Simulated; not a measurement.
Values are calculated unless marked as measured or tabulated.
All-electron atom: Zn+ in [Ar] 3d9 4s1 4p1 (not the ground configuration). Level of theory: scalar-relativistic Kohn-Sham, SCAN, spin-polarised, spherical densities, finite nucleus; open shells are filled with parallel spins first; meta-GGA in the generalised Kohn-Sham scheme; Fermi nuclear charge, rms radius 3.9283 fm (a radial shooting solver on a logarithmic mesh with Libxc functionals).

Normalised radial functions P(r) = r R(r), r in bohr:

```
   r/bohr * 4s up, o 4p up (the largest magnitude, 0.735, reaches the edge; | marks zero, & curves that meet)
  0.00379                             o*
 0.004342                             o *
 0.005014                             o *
 0.005745                             o *
 0.006581                             o *
  0.00754                             o  *
 0.008639                             o  *
 0.009897                             o  *
  0.01134                             o  *
  0.01299                             o   *
  0.01488                             o   *
  0.01705                             |o  *
  0.01954                             |o  *
  0.02238                             |o  *
  0.02564                             |o  *
  0.02938                             | o *
  0.03366                             | o *
  0.03856                             | o *
  0.04453                             |  &
  0.05102                             | *o
  0.05845                             |*  o
  0.06697                             *   o
  0.07673                           * |    o
   0.0879                          *  |    o
   0.1007                        *    |     o
   0.1154                       *     |     o
   0.1322                      *      |     o
   0.1514                     *       |    o
   0.1735                      *      |   o
   0.1988                       *     |  o
   0.2278                         *   |o
   0.2609                            &|
   0.2989                         o   |  *
   0.3425                       o     |     *
   0.3955                     o       |         *
   0.4532                   o         |           *
   0.5192                   o         |           *
   0.5948                    o        |          *
   0.6815                      o      |       *
   0.7807                         o   |  *
   0.8945                          *  o
    1.025                   *         |    o
    1.174             *               |        o
    1.345        *                    |             o
    1.541    *                        |                 o
    1.766  *                          |                     o
    2.023  *                          |                       o
    2.318    *                        |                       o
    2.655       *                     |                      o
    3.042           *                 |                    o
    3.513                *            |                o
    4.025                    *        |             o
    4.611                        *    |         o
    5.283                          *  |     o
    6.053                            *|   o
    6.934                            *| o
    7.945                             *o
    9.102                             &
```

4s up: eigenvalue -18.432 eV, 3 radial nodes at r = 0.0649, 0.269, 0.835 bohr, <r> = 2.24 bohr, 90 % of the charge inside 3.34 bohr. 4p up: eigenvalue -10.721 eV, 2 radial nodes at r = 0.244, 0.899 bohr, <r> = 2.74 bohr, 90 % of the charge inside 4.13 bohr.

The run behind this took 0.3 s of wall time on one thread (processor not recorded).
